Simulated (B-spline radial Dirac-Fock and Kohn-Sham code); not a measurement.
Core and valence levels of Fm²¹⁺

System: the Fm²¹⁺ ion, configuration 1s2 2s2 2p6 3s2 3p6 3d10 4s2 4p6 4d10 4f14 5s2 5p6 5d10 6s1; nuclear rms radius 5.8852 fm (A = 257).

The run's input, task.json:

```json
{"items": [{
  "Z": 100,
  "q": 21,
  "cfg": [[1, 0, 2], [2, 0, 2], [2, 1, 6], [3, 0, 2], [3, 1, 6], [3, 2, 10], [4, 0, 2], [4, 1, 6], [4, 2, 10], [4, 3, 14], [5, 0, 2], [5, 1, 6], [5, 2, 10], [6, 0, 1]],
  "A": 257,
  "rrms": 5.8852,
  "do": ["binding"]
}]}
```

Command: `python xray_run.py task.json out`

Method: relaxed Dirac-Fock hole states (ΔSCF) with Breit and QED corrections and a finite nucleus. Computed with an atomic code on a B-spline grid. Electron correlation is not included. Energies are counted from the vacuum level. Subshells whose hole state is unreliable or did not converge are left out.

All terms are in eV, carry their sign (relaxation lowers the binding energy) and add up to the binding energy; ⟨r⟩ is the mean radius of the orbital in the initial state.

| subshell | −ε (Koopmans) | relaxation | Breit | self-energy | vacuum polarisation | binding energy | ⟨r⟩ (bohr) |
| --- | --- | --- | --- | --- | --- | --- | --- |
| 1s | 143518.9 | -103.21 | -645.33 | -483.82 | 137.63 | 142424.1 | 0.012 |
| 2s | 28293.2 | -57.56 | -84.05 | -84.05 | 23.44 | 28091.0 | 0.049 |
| 2p1/2 | 27357.8 | -64.03 | -139.34 | -11.22 | 3.76 | 27147.0 | 0.040 |
| 2p3/2 | 21506.6 | -55.98 | -69.05 | -7.84 | -0.66 | 21373.1 | 0.051 |
| 3s | 7783.6 | -28.98 | -17.36 | -19.75 | 5.57 | 7723.1 | 0.129 |
| 3p1/2 | 7355.2 | -30.71 | -29.02 | -3.17 | 0.99 | 7293.3 | 0.121 |
| 3p3/2 | 5965.1 | -26.42 | -13.50 | -2.15 | -0.21 | 5922.8 | 0.141 |
| 3d3/2 | 5304.4 | -30.39 | -12.45 | 1.16 | -0.24 | 5262.5 | 0.121 |
| 3d5/2 | 5039.3 | -29.04 | -8.31 | 0.51 | -0.22 | 5002.2 | 0.127 |
| 4s | 2476.0 | -10.28 | -4.32 | -5.44 | 1.55 | 2457.5 | 0.278 |
| 4p1/2 | 2276.3 | -10.34 | -7.28 | -0.77 | 0.27 | 2258.2 | 0.276 |
| 4p3/2 | 1892.6 | -8.34 | -2.95 | -0.51 | -0.08 | 1880.7 | 0.313 |
| 4d3/2 | 1579.3 | -8.79 | -2.37 | 0.36 | -0.08 | 1568.4 | 0.306 |
| 4d5/2 | 1510.7 | -8.23 | -1.33 | 0.20 | -0.07 | 1501.2 | 0.317 |
| 4f5/2 | 1097.5 | -9.37 | -0.34 | 0.35 | -0.06 | 1088.1 | 0.300 |
| 4f7/2 | 1078.6 | -9.06 | 0.13 | 0.28 | -0.06 | 1069.9 | 0.305 |
| 5p1/2 | 849.5 | -1.90 | -1.91 | -0.18 | 0.07 | 845.6 | 0.573 |
| 5p3/2 | 743.9 | -1.40 | -0.73 | -0.11 | -0.03 | 741.6 | 0.639 |
| 5d3/2 | 609.1 | -1.28 | -0.50 | 0.11 | -0.03 | 607.4 | 0.676 |
| 5d5/2 | 591.8 | -1.15 | -0.25 | 0.07 | -0.02 | 590.5 | 0.696 |
| 6s | 454.2 | -0.29 | -0.42 | -0.54 | 0.15 | 453.1 | 1.017 |

For the deepest level, K (1s), the Breit terms make up -0.453 % of the binding energy, QED -0.243 % and orbital relaxation -0.072 %.

Going to the tabulated ground configuration of the next ion removes an electron from P1 (6s), computed at 453.1 eV. NIST lists 453 ± 4 eV as the ionisation energy of this species (theoretical), -0.07 eV from the computed value, within the stated uncertainty.
